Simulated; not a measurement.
A geometry optimisation was started from the structure below. GeHCl3, start shape: square planar, trans Cl/Cl, Cl/H.

```xyz
5

Ge     0.0000    -0.1440     0.0000
Cl     2.2513    -0.1440     0.0000
Cl     0.0000     2.1073     0.0000
Cl    -2.2513    -0.1440     0.0000
H      0.0000    -1.6753     0.0000
```
Charge 0, spin multiplicity 1.

What does the optimisation end at, by PBE/def2-TZVP, restricted as run?

After 5 energy evaluations the energy has fallen by 1.04 kcal/mol and the intended bonds are there, in a shape that is square planar, trans Cl/Cl, Cl/H. The end point (C2v): first-order saddle, 311i cm⁻¹. The lowest imaginary mode moves mainly H5. The symmetry of the start probably held the run here.
Pushed off the saddle, the structure relaxes by a further 47.3 kcal/mol and now the bonds are those of the previous point, in a shape that is tetrahedral (now against before: Cl–Ge 2.15 against 2.18/2.23 Å; sorted bond angles differing by up to 70°). The end point (C3v): minimum.

Final geometry:
```xyz
5

Ge     0.0000    -0.0915    -0.1420
Cl     1.7458    -0.3634     1.0813
Cl     0.0000     1.9187    -0.9021
Cl    -1.7458    -0.3634     1.0813
H      0.0000    -1.1003    -1.3026
```

Bonds are judged by distance (1.2 times the sum of covalent radii, 1.32 for bridging hydrogen, 1.5 where pieces are held stiffly; atoms across a flat four-ring of two O, N, S or halogen bridges, and doubly bridged s-block atoms, are not joined).
